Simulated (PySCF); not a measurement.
Screening by computed properties: pick the candidate that meets the target.

Each SMILES stands for a single optimised conformer of the isolated species, non-relativistic unless stated. Electronic properties by PySCF.

Dipoles, sizes and rotational constants follow the conformer. The torsions of the flexible species, by atom-mapped SMILES:
- `[CH3:1][C:2]#[C:3][C:4](=[S:5])[N:6]([CH3:7])[CH3:8]`: C3–C4–N6–C7 0°
- `[SH:1][c:2]1[cH:3][cH:4][s:5][cH:6]1`: H–S1–C2–C3 0°
- `[SiH3:1][CH2:2][c:3]1[cH:4][cH:5][o:6][cH:7]1`: Si1–C2–C3–C4 79°
- `[CH3:1][CH2:2][O:3][C:4](=[O:5])[C:6]([F:7])([F:8])[F:9]`: C1–C2–O3–C4 81°, C2–O3–C4–O5 1°, O3–C4–C6–F7 166°
- `[CH:1]#[C:2][CH2:3][PH2+:4][CH3:5]`: C2–C3–P4–C5 59°
- `[CH3:1][NH:2][c:3]1[cH:4][cH:5][s:6][c:7]1[CH3:8]`: C1–N2–C3–C4 24°

The conformers of `F[C@H]1OCCOC1(F)F` aren't listed.

(1) Wanted: lowest singlet excitation between 4 eV and 5 eV (TDDFT CAM-B3LYP/def2-SVPD) and HOMO energy above -7 eV (CAM-B3LYP/def2-SVPD), at GFN2-xTB geometries. Which candidate meets both?
A. `C#CC[PH2+]C`
B. `SC1=CSC=C1`
C. `[SiH3]Cc1ccoc1`
D. `CC#CC(=S)N(C)C`
E. `CNc1ccsc1C`
F. `CCOC(=O)C(F)(F)F`
G. `F[C@H]1OCCOC1(F)F`

(2) Wanted: lowest triplet excitation (Tamm–Dancoff) between 3.5 eV and 3.8 eV (TDA CAM-B3LYP/def2-SVPD) and static isotropic polarisability below 84 au (CAM-B3LYP/def2-SVPD), at GFN2-xTB geometries. Which candidate meets both?
A. `CC#CC(=S)N(C)C`
B. `SC1=CSC=C1`
C. `C#CC[PH2+]C`
D. `CCOC(=O)C(F)(F)F`
E. `F[C@H]1OCCOC1(F)F`
F. `[SiH3]Cc1ccoc1`
G. `CNc1ccsc1C`

(3) Wanted: HOMO–LUMO gap above 10.3 eV (CAM-B3LYP/def2-SVPD) and dipole moment above 2.3 D (CAM-B3LYP/def2-SVPD), at GFN2-xTB geometries. Which candidate meets both?
A. `Sc1ccsc1`
B. `CC#CC(=S)N(C)C`
C. `C(OCC)(C(F)(F)F)=O`
D. `c1cc(NC)c(C)s1`
E. `[SiH3]CC1=COC=C1`
F. `O=[SH](=O)Cl`

(4) Wanted: smallest rotational constant between 0.9 GHz and 1 GHz (GFN2-xTB) and electronic spatial extent ⟨r²⟩ about the centre of nuclear charge above 700 bohr² (CAM-B3LYP/def2-SVPD), at GFN2-xTB geometries. Which candidate meets both?
A. `CCOC(=O)C(F)(F)F`
B. `O=[SH](=O)Cl`
C. `c1c(S)csc1`
D. `C#CC[PH2+]C`
E. `N(C(=S)C#CC)(C)C`
F. `[SiH3]CC1=COC=C1`

Results:

(1) E. Computed values:
| species | lowest singlet excitation | HOMO energy |
| --- | --- | --- |
| CC#CC(=S)N(C)C | 2.92 eV | -7.09 eV |
| CNc1ccsc1C | 4.84 eV | -6.68 eV |
| SC1=CSC=C1 | 5.08 eV | -7.52 eV |
| CCOC(=O)C(F)(F)F | 5.78 eV | -10.60 eV |
| [SiH3]Cc1ccoc1 | 6.07 eV | -7.72 eV |
| C#CC[PH2+]C | 6.34 eV | -13.81 eV |
| F[C@H]1OCCOC1(F)F | 8.21 eV | -10.05 eV |

(2) B. Computed values:
```csv
species,lowest triplet excitation (Tamm–Dancoff),static isotropic polarisability
CC#CC(=S)N(C)C,2.64 eV,110.4 au
CNc1ccsc1C,3.33 eV,97.4 au
SC1=CSC=C1,3.62 eV,83.5 au
[SiH3]Cc1ccoc1,3.97 eV,85.3 au
CCOC(=O)C(F)(F)F,5.23 eV,58.4 au
C#CC[PH2+]C,5.36 eV,62.6 au
F[C@H]1OCCOC1(F)F,8.03 eV,55.5 au
```

(3) C. Computed values:
```
           species  HOMO–LUMO gap  dipole moment
    CC#CC(=S)N(C)C        6.67 eV         4.89 D
    c1cc(NC)c(C)s1        7.65 eV         1.86 D
          Sc1ccsc1        7.97 eV         1.25 D
  [SiH3]CC1=COC=C1        8.88 eV         0.87 D
      O=[SH](=O)Cl        9.82 eV         2.68 D
C(OCC)(C(F)(F)F)=O       10.79 eV         3.55 D
```

(4) A. Computed values:
| species | smallest rotational constant | electronic spatial extent ⟨r²⟩ about the centre of nuclear charge |
| --- | --- | --- |
| N(C(=S)C#CC)(C)C | 0.778 GHz | 1478 bohr² |
| CCOC(=O)C(F)(F)F | 0.935 GHz | 1266 bohr² |
| [SiH3]CC1=COC=C1 | 1.150 GHz | 1064 bohr² |
| c1c(S)csc1 | 1.249 GHz | 879 bohr² |
| C#CC[PH2+]C | 2.034 GHz | 615 bohr² |
| O=[SH](=O)Cl | 2.936 GHz | 404 bohr² |

Time and hardware: 8 timed runs behind this (TDDFT CAM-B3LYP/def2-SVPD; inputs of 5 to 17 atoms) took 5.9 to 97 s of wall time each (median 54 s), on one thread of Arm Neoverse N1 or Arm Neoverse V2 (where recorded). Some hosts were shared with other jobs.
